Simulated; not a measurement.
The numbers below are computed, except where a source is named.
These are the eigenvalues of the occupied orbitals of an atom or ion with whole-number occupations (Ry). Code: a radial shooting solver on a logarithmic mesh with Libxc functionals. Model: scalar-relativistic Kohn-Sham, LDA (Slater exchange, Perdew-Wang correlation), spin-polarised, spherical densities, point nucleus.

1s down: -12547.08
1s up: -12547.08
2s up: -2500.676
2s down: -2500.669
2p up: -1928.834
2p down: -1928.828
3s up: -663.0681
3s down: -663.0651
3p up: -509.6797
3p down: -509.6768
3d up: -409.3531
3d down: -409.3484
4s up: -186.1833
4s down: -186.1777
4p up: -136.5562
4p down: -136.5508
4d up: -98.35766
4d down: -98.35141
4f up: -61.50262
4f down: -61.49675
5s up: -48.07241
5s down: -48.06024
5p up: -31.77802
5p down: -31.76654
5d up: -18.19725
5d down: -18.18415
6s up: -10.35996
6s down: -10.29802
6p up: -6.31359
6p down: -6.20253
5f up: -5.76671
5f down: -5.73465
6d up: -3.19580

Which element is it, and in what charge state? The configuration may be excited. Open shells, if any, are filled with parallel spins first.

Answer. Z = 107, bohrium, charge +4: Bh4+ in [Rn] 5f14 6d3. The list shows which subshells hold electrons but not how many an open one holds; the 1s level, -6273.5 hartree, gives Z - s = 112.0 by -(Z - s)^2/2, which with screening and relativity narrows Z to a few neighbours, and the depths of the outer levels then fix element, charge and occupations together.

Time and hardware: the calculation behind this took 0.4 s (wall time) on one thread of Arm Neoverse V2. The host was shared with other jobs, which can slow a run.
